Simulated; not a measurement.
Li2+, configuration 1s1. Calculated with a radial shooting solver on a logarithmic mesh with Libxc functionals: non-relativistic Kohn-Sham, TASK exchange with Perdew-Wang LDA correlation, spin-polarised, spherical densities, point nucleus; open shells are filled with parallel spins first; meta-GGA in the generalised Kohn-Sham scheme.

Radial electron density D(r) = 4 pi r^2 rho(r):

| r (bohr) | D(r) (e/bohr) |
|---|---|
| 0.03083 | 0.08621 |
| 0.03561 | 0.1117 |
| 0.04146 | 0.1462 |
| 0.04826 | 0.1902 |
| 0.05618 | 0.2457 |
| 0.06541 | 0.3150 |
| 0.07614 | 0.4001 |
| 0.08864 | 0.5028 |
| 0.1032 | 0.6240 |
| 0.1201 | 0.7634 |
| 0.1387 | 0.9098 |
| 0.1615 | 1.074 |
| 0.188 | 1.240 |
| 0.2189 | 1.395 |
| 0.2548 | 1.521 |
| 0.2967 | 1.601 |
| 0.3454 | 1.618 |
| 0.4021 | 1.558 |
| 0.4681 | 1.420 |
| 0.5406 | 1.225 |
| 0.6293 | 0.9756 |
| 0.7326 | 0.7126 |
| 0.8529 | 0.4709 |
| 0.9929 | 0.2770 |
| 1.156 | 0.1424 |
| 1.346 | 0.06260 |
| 1.567 | 0.02297 |
| 1.824 | 0.006834 |

D(r) has 1 maximum, at r = 0.332 bohr.

Cost: the calculation behind this took 0.03 s of wall time on one thread (processor not recorded).
